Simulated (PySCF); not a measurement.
**Identify the compound**

The spectra below were simulated for a compound C4H14N2OSi2.

1H NMR (400 MHz, computed): δ 8.84 (m, 1H), 8.70 (m, 1H), 5.75 (m, 1H), 5.38 (m, 1H), 5.19 (m, 1H), 3.80 (s, 3H), 2.47 (s, 6H).

13C{1H} NMR (computed): δ 174.6 (CH2), 52.0 (CH3), 38.0 (CH3, 2C).

PySCF calculation with σ from GIAO-PBE0/pcSseg-1 and coordinates at the GFN2-xTB level; no relativistic terms, isolated molecule, single conformer, fast rotation and ring inversion assumed for equivalent nuclei.

Referencing at the same level of theory: 1H (σ = 31.72 ppm) and 13C (σ = 186.93 ppm) vs TMS.

Task: Deduce the structure.

Result: 
1. Rings plus π bonds: 1 (no ring in the answer).
2. 3 carbon signals for 4 carbons: some carbons are equivalent by symmetry or fast rotation.
3. Carbon types of the structure: 1 × CH2, 3 × CH3, leaving 3 H on heteroatoms.
4. δC 174.6: C=N carbon.
5. δC 52.0: methyl carbon bonded to O; deshielded by the electronegative neighbour.
6. δC 38.0: methyl carbon bonded to N; the inductive effect lowers its shielding.
7. δH 8.84, 8.70: hydrogen on a C=N carbon.
8. δH 5.75: hydrogen on a silicon bonded to N, O, Si.
9. δH 3.80: hydrogen on a methyl carbon bonded to O; its carbon carries O, an electronegative neighbour.
10. δH 2.47: hydrogen on a methyl carbon bonded to N; its carbon carries N, which withdraws density.

These data were computed for SMILES C=N[SiH2][Si@H](OC)N(C)C.

The data come from this structure; uniqueness wasn't tested.

Shifts are as computed. Against solution values, carbons near 30 ppm lie about +3 ppm off and those near 130 ppm about +5 ppm. Of 1211 compounds with measured shifts, 218 miss one by over three times the rms of a fit or turn the order of signals round; such compounds aren't used in these exercises. Multiplicities follow the n + 1 count of equivalent neighbours, as no J values were calculated; m marks all less simple cases, F and P coupling included.

The PBE0/pcSseg-1 NMR shielding run behind this (23 atoms in its input) needed 52 s (wall time) on one thread of Arm Neoverse V2, with a peak memory of 1.1 GiB. The host was shared with other jobs, which can slow a run.
